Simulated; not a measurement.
A set of 12 reactions (group exchange), with CCSD(T)/CBS values in kJ/mol:

| reaction | ΔE |
| --- | --- |
| `N[SiH]([SiH3])O[SiH3]` + `[AlH3]` → `[AlH2][SiH]([SiH3])O[SiH3]` + NH₃ | 62.7 |
| `OC(O)(F)O[SiH3]` + `C[CH2][SnH3]` → `C[CH]([SiH3])[SnH3]` + `OC(O)(O)F` | 83.7 |
| `F[SiH]([SiH3])[CH2][AlH2]` + `CCCI` → `[AlH2][CH2]CI` + `CC[SiH](F)[SiH3]` | 43.0 |
| `C[BH][SnH2][GaH2]` + `C/C(F)=C\O` → `CB/C(F)=C\O` + `[CH3][SnH2][GaH2]` | -45.7 |
| `O[SiH](O)[O][GeH3]` + `OO` → `O[SiH2][O][GeH3]` + `OOO` | 410.2 |
| `[SiH3]C1=CS1` + `CC` → `CCC1=CS1` + SiH₄ | 41.8 |
| `[GeH3][Te][GeH3]` + `COC=O` → `O=C[O][GeH3]` + `C[Te][GeH3]` | -11.2 |
| `N[SiH2][CH2][GeH3]` + `O=CF` → `O=[CH][GeH3]` + `N[SiH2]CF` | 141.7 |
| `N/C=C\N` + `[SiH3]I` → `N/C=C\[SiH2]I` + NH₃ | -82.3 |
| `FC1=CB1[SiH3]` + `O=[CH][SnH3]` → `O=[C]([SiH3])[SnH3]` + `FC1=CB1` | 11.5 |
| `CB[SiH2][SiH2][AlH2]` + `[SiH3][GaH2]` → `[AlH2][SiH2][SiH2][GaH2]` + `CB[SiH3]` | -1.7 |
| `C[Se][GaH2]` + `[Cl][SnH3]` → `C[Se][SnH2][Cl]` + `[GaH3]` | 33.3 |

Calculated with an electronic-structure code (gas phase, PBE0-D4/def2-TZVP geometries, no zero-point term in ΔE). CBS: MP2 limit from def2 TZ/QZ plus the TZ coupled-cluster correction, frozen cores. This one scheme is used for every species. Double bonds are as drawn, so ΔE can hold a change between cis and trans. DFT in def2-TZVPP. B3LYP here is the variant with VWN-RPA as its local correlation; programs differ in this. Elements past krypton have def2 core potentials. For Ga, Ge, I, Se, Sn, Te outer-core shells are correlated without core-valence functions, which leaves a few kJ/mol of doubt a bond. Scalar relativity is left out up to krypton. Each species was taken in one conformer, which may not be the lowest.

Question: Give the mean, mean absolute and largest difference (level minus CCSD(T)/CBS, kJ/mol) for: PBE-D4, PBE0-D4, B3LYP-D4, ωB97X-V, B2PLYP, PBE, r2SCAN, B3LYP, HF/def2-TZVPP, SCS-MP2/def2-TZVPP, CCSD(T)/def2-TZVPP, HF/def2-QZVPP, HF/CBS(def2), CCSD/CBS(def2). (An estimate is asked.)

Answer: Computed: 
```
             level  mean  mean absolute  largest
            PBE-D4  -5.9            8.5    -48.8
           PBE0-D4  -1.5            5.8    -20.7
          B3LYP-D4  -3.3            5.5    -21.3
           ωB97X-V  -0.9            4.9    -20.7
            B2PLYP  -1.2            5.3    -10.6
               PBE  -6.0           10.0    -50.8
            r2SCAN  -1.5            4.2    -24.3
             B3LYP  -3.4            9.2    -24.5
     HF/def2-TZVPP   3.7           13.1     26.4
SCS-MP2/def2-TZVPP   1.0            4.1     10.0
CCSD(T)/def2-TZVPP   0.3            2.6      7.5
     HF/def2-QZVPP   3.7           13.2     27.7
      HF/CBS(def2)   3.7           13.3     27.9
    CCSD/CBS(def2)   1.1            2.6      8.2
```

The largest T1 diagnostic in the set is 0.016, for `O=[C]([SiH3])[SnH3]` (customary mark 0.02).

CCSD(T)/CBS is a level of theory with its own doubt, and the functionals carry their triple-zeta basis error, so these figures describe this set and don't rank the functionals.

Wall-clock times of runs on species here (4 to 15 atoms): PBE-D4/def2-TZVPP single point (47 runs), 0.4 to 12 s each on 2 to 4 threads, plus one NVIDIA H100 GPU for 3 of the runs; B3LYP-D4/def2-TZVPP single point (47 runs), 0.5 to 16 s each on 2 to 4 threads, plus one NVIDIA H100 GPU for 3 of the runs; wB97X-V/def2-TZVPP single point (47 runs), 1.2 to 15 s each on 2 to 4 threads, plus one NVIDIA H100 GPU for 3 of the runs; MP2/def2-QZVPP single point (39 runs), 3.1 to 46 s each on 2 to 4 threads, plus one NVIDIA H100 GPU for 4 of the runs; PBE0-D4/def2-TZVP relaxation (47 runs), 1.1 s to 3.3 min each on 2 to 4 threads, plus one NVIDIA H100 GPU for 4 of the runs; PBE0-D4/def2-TZVP vibrational analysis (33 runs), 4 s to 5.3 min each on 2 to 4 threads, plus one NVIDIA H100 GPU for one of the runs. They ran on various AMD EPYC, Arm Neoverse and Intel Xeon processors (where recorded). Some hosts and some GPUs were shared, so the times are rough. The program was a development build.
